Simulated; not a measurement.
Coupled-cluster diagnostics for Ga(NCMe)H3 (C₂H₆GaN).

Geometry of the singlet (r2SCAN-D4/def2-SVP):

Cartesian coordinates in Å:
```
Ga -1.8409 -1.3172 -1.0107
N -0.2652 -0.1927 -0.1400
C 0.5941 0.4242 0.3296
C 1.6692 1.1948 0.9157
H 2.2088 0.5836 1.6545
H 1.2621 2.0860 1.4162
H 2.3722 1.5134 0.1317
H -2.3555 -0.2206 -2.0139
H -2.6727 -1.5743 0.2990
H -0.9722 -2.4972 -1.5822
```

Correlated methods freeze 12 core orbitals; core or outer-core shells of Ga are correlated, in sets that lack core-valence functions.

Q: Estimate the CCSD(T) correlation energy, the shares of MP2 and (T), T1 and the reference's ⟨S²⟩ for: charge 0, singlet, own geometry in def2-TZVPP; and the rough time on 4 threads of AMD EPYC 7B13 on a shared host.

A: 
```tsv
state	basis	correlation (eV)	MP2 share (%)	(T) share (%)	T1	⟨S²⟩ (pure)	wall time
charge 0, singlet, own geometry	def2-TZVPP	-22.517	92.9	4.2	0.014	0.00 (0.00)	2.4 min
```
Customary marks for T1 are 0.02 (closed shells), 0.045 (open shells) and about 0.05 (3d metals). T1 stays under 0.02 throughout.
